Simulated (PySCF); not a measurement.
B(NMe2Et)H3, C4H14BN.
SMILES: `[H]B([H])([H])<-N(C)(C)CC`

The calculation used TDDFT wB97X-D/def2-SVPD, vertical, gas phase, core orbitals frozen in the response in PySCF 2.14.0, density-fitted response routines. Isolated species at its PBE0-D3(BJ)/def2-SVP geometry (one conformer only).

Broadening: Gaussians 0.25 eV wide at half height, area fixed by f = 4.319×10⁻⁹ ∫ε dν̃. The width is an assumption, not a result. The curve ends short of the highest state used, and states not computed would add to its high-energy end.

E (eV), ε (L mol⁻¹ cm⁻¹) and a bar:
```
     7.39         16 
     7.41         31 
     7.43         58 
     7.45        105 
     7.48        241 
     7.50        401 #
     7.52        646 #
     7.54       1004 ##
     7.56       1508 ###
     7.58       2190 #####
     7.60       3075 ######
     7.62       4174 #########
     7.65       6196 #############
     7.67       7730 ################
     7.69       9324 ###################
     7.71      10874 #######################
     7.73      12263 ##########################
     7.75      13371 ############################
     7.77      14097 #############################
     7.79      14371 ##############################
     7.82      13888 #############################
     7.84      13016 ###########################
     7.86      11794 #########################
     7.88      10333 ######################
     7.90       8752 ##################
     7.92       7166 ###############
     7.94       5673 ############
     7.96       4341 #########
     7.99       2727 ######
     8.01       1918 ####
     8.03       1304 ###
     8.05        859 ##
     8.07        551 #
     8.09        349 #
     8.11        225 
     8.13        161 
     8.16        146 
     8.18        180 
     8.20        247 
     8.22        348 #
     8.24        485 #
     8.26        660 #
     8.28        871 ##
     8.30       1113 ##
     8.33       1517 ###
     8.35       1792 ####
     8.37       2053 ####
     8.39       2281 #####
     8.41       2458 #####
     8.43       2570 #####
     8.45       2608 #####
     8.47       2569 #####
     8.50       2376 #####
     8.52       2175 #####
     8.54       1934 ####
     8.56       1673 ###
```

**Question.** Where are the band maxima, and which computed states make them?

**Answer.** 159 nm (7.79 eV), ε about 14000, made up of S1 (46%) and S2 (54%); 147 nm (8.45 eV), ε about 2600, made up of S3 (57%) and S4 (43%) (ε in L mol⁻¹ cm⁻¹; maxima over ε = 5, shares over 10%). The states used: S1 7.77 eV (f 0.063); S2 7.81 eV (f 0.073); S3 8.41 eV (f 0.015); S4 8.50 eV (f 0.011); S5 8.84 eV (f 0.0026); S6 8.92 eV (f 0.0034); S7 8.95 eV (f 0.022); S8 8.99 eV (f 0.029); S9 9.08 eV (f 0.030); S10 9.16 eV (f 0.017).

**Question.** Coming from long wavelengths, where does ε first pass 100 L mol⁻¹ cm⁻¹?

**Answer.** At about 166 nm (7.45 eV), 0.32 eV below S1.

**Question.** What would ε be at 7.79 eV, the highest of these maxima, with half the width (0.125 eV)?

**Answer.** About 26600 L mol⁻¹ cm⁻¹ against 14400, a factor of about 1.8; a lone state at its own centre would give exactly 2.

The TDDFT wB97X-D/def2-SVPD run behind this (20 atoms in its input) took 1.9 min on one thread of AMD EPYC, with a peak memory of 0.98 GiB. The host was shared with other jobs, which can slow a run.
